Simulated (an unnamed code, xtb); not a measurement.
One start relaxed at several levels (xtb for GFN2-xTB, else the unnamed code in def2-TZVP; the unnamed code runs unrestricted): GaCl2 (intended: SMILES [Cl][Ga][Cl]), bond Ga1-Cl3 stretched by 0.9 A.

```xyz
3

Ga     0.0885     0.8984    -0.2081
Cl    -0.9201     0.0447    -1.9287
Cl     0.8316    -0.9430     2.1367
```
Charge 0, spin multiplicity 2.

Bonds are judged by distance (1.2 times the sum of covalent radii, 1.32 for bridging hydrogen, 1.5 where pieces are held stiffly; atoms across a flat four-ring of two O, N, S or halogen bridges, and doubly bridged s-block atoms, are not joined).

The multiplicity alone is fixed; the levels may sit in different spatial states.

| level | first stationary point | lowering from it (kcal/mol) | final structure | point group | Cl–Ga bonds (Å) | lowest mode (cm⁻¹) | rough cost (core-s, shared machine) |
|---|---|---|---|---|---|---|---|
| GFN2-xTB | minimum | 0.0 | same bonds | C2v | 2.170 | 81 | - |
| PBE | minimum | 0.0 | same bonds | C2v | 2.186 | 106 | 60 |
| PBE0 | minimum | 0.0 | same bonds | C2v | 2.160 | 115 | 100 |

GFN2-xTB: This xTB method has no spin polarisation; the multiplicity only sets the occupations.
PBE, PBE0: At the end point <S²> = 0.75.
